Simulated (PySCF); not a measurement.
C8H5O3 (charge -1).
Numbering: `[O:1]=[CH:2][c:3]1[cH:4][cH:5][c:6]([C:7](=[O:8])[O-:9])[cH:10][cH:11]1` (hydrogens: H12 on C2; H13 on C4; H14 on C5; H15 on C10; H16 on C11)

Geometry (PBE0-D3(BJ)/def2-SVP, Å), atoms numbered from 1 in this order:
```xyz
16
C8H5O3 angstrom
O      3.4879    1.3223    0.4096
C      2.8673    0.3461    0.0470
C      1.4131    0.2333   -0.0738
C      0.8459   -0.9725   -0.5170
C     -0.5322   -1.0926   -0.6416
C     -1.3688   -0.0150   -0.3325
C     -2.9071   -0.1525   -0.4878
O     -3.2924   -1.2767   -0.8558
O     -3.5494    0.8796   -0.2243
C     -0.8010    1.1879    0.1117
C      0.5737    1.3158    0.2430
H      3.4149   -0.5948   -0.2389
H      1.5070   -1.8123   -0.7623
H     -1.0280   -2.0067   -0.9791
H     -1.5014    1.9964    0.3384
H      1.0391    2.2438    0.5877
```

Theory: TDDFT CAM-B3LYP/def2-SVPD, vertical, gas phase, core orbitals frozen in the response (PySCF). The geometry's basis has no diffuse functions, a weakness for an anion.

Transition dipole moments from the ground state, in atomic units and in the frame of the coordinates above (overall signs are arbitrary), for the states with f of 0.002 or more among the lowest 6:

| state | E (eV) | μx | μy | μz |
| --- | --- | --- | --- | --- |
| S4 | 4.233 | -0.012 | 0.148 | 0.038 |
| S5 | 4.739 | -0.421 | 0.427 | 0.115 |
| S6 | 4.842 | 1.807 | 0.302 | 0.212 |

What oscillator strength does each state have?

f = (2/3) ΔE |μ|² with ΔE in hartree (27.2114 eV).

```
state  |μ|² (au)  |μ| (D)      f
   S4      0.024     0.39  0.002
   S5      0.373     1.55  0.043
   S6      3.402     4.69  0.404
```

What angle do the transition dipoles of S5 and S6 make?

|cos θ| = |μa·μb| / (|μa| |μb|) = 0.54, so θ ≈ 57° (taken between 0 and 90°, since the signs are arbitrary).

What peak molar absorption coefficient would the strongest computed level give as a lone Gaussian band 0.3 eV wide at half height?

ε(max) = 2.175×10⁸ f / FWHM, with the width in cm⁻¹. S6: 2.175×10⁸ × 0.4035 / 2420 ≈ 36000 L mol⁻¹ cm⁻¹.

No detachment energy is given for this anion; states above it aren't bound, and a finite basis only mimics them.

One conformer stands for the species.

Time and hardware: the TDDFT CAM-B3LYP/def2-SVPD run behind this (16 atoms in its input) took 66 s of wall time on one thread (processor not recorded).
